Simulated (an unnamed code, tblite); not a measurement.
Removing an electron: CdMe(SeMe) (C₂H₆CdSe). The state is a singlet with charge 0. Geometry: PBE-D4/def2-SVP. The unnamed code, gas phase; energy differences of separate SCF runs; the oxidised species was run as a doublet alone.

```xyz
10

Cd    0.560   -0.395    0.700
C     1.036    0.836    2.366
H     0.112    1.111    2.912
H     1.543    1.759    2.023
H     1.711    0.291    3.054
Se    0.021   -1.863   -1.237
C    -1.088   -0.596   -2.291
H    -1.992   -0.288   -1.734
H    -1.398   -1.149   -3.197
H    -0.507    0.293   -2.597
```

In the def2 sets Cd takes a core potential; there is no spin–orbit coupling. The xTB rows come from tblite. Correlated methods freeze 11 core orbitals; core or outer-core shells of Cd, Se are correlated, in sets that lack core-valence functions. The rows differ in basis, and correlated rows in double-zeta sets carry the largest basis error. HOMO above LUMO, or a gap near zero within one spin, warns that the state may not be the lowest or that an electron is smeared out.

(1) Estimate orbital energies and vertical ionisation energies at: GFN1-xTB; GFN2-xTB; HF/def2-SVP; PBE-D4/def2-TZVP; r2SCAN-D4/def2-TZVP; PBE0-D4/def2-TZVP; MP2/def2-SVP; CCSD/def2-SVP; CCSD(T)/def2-SVP.

Answers

(1) 
```
              level  −HOMO (eV)  vertical IE (eV)  −LUMO (eV)  HOMO–LUMO gap (eV)                                     remarks
           GFN1-xTB        9.71             12.51        5.53                4.19                                           –
           GFN2-xTB        9.72             12.26        5.94                3.78                                           –
        HF/def2-SVP           –              7.10           –                   –                                           –
   PBE-D4/def2-TZVP        5.04              8.08        1.49                3.55  gap within one spin near zero (+1 doublet)
r2SCAN-D4/def2-TZVP        5.26              8.09        1.23                4.03                                           –
  PBE0-D4/def2-TZVP        6.12              8.10        0.77                5.35                                           –
       MP2/def2-SVP           –              7.94           –                   –                                           –
      CCSD/def2-SVP           –              7.83           –                   –                                           –
   CCSD(T)/def2-SVP           –              7.86           –                   –                                           –
```

Relaxing the oxidised species (PBE-D4/def2-SVP) changes its energy by -0.14 eV at PBE-D4/def2-TZVP, so the adiabatic ionisation energy to this nearest minimum is 7.94 eV. At PBE0-D4/def2-TZVP it is 7.97 eV.    Raw xTB energy differences between charge states are shifted by several eV; the methods need an empirical correction for them.

Wall-clock times with 10 atoms in the input: PBE-D4/def2-TZVP single point in the unnamed code (3 runs), 3 to 16 s each on 4 threads; PBE0-D4/def2-TZVP single point in the unnamed code (2 runs), 5.5 to 13 s each on 4 threads; r2SCAN-D4/def2-TZVP single point in the unnamed code (2 runs), 7 to 16 s each on 4 threads; CCSD(T)/def2-SVP single point in the unnamed code (2 runs), 36 s to 2.2 min each on 4 threads. They ran on Intel Xeon at 2.5 GHz. Each time covers all that its run computed. The hosts were shared, and the unnamed code was a development build.
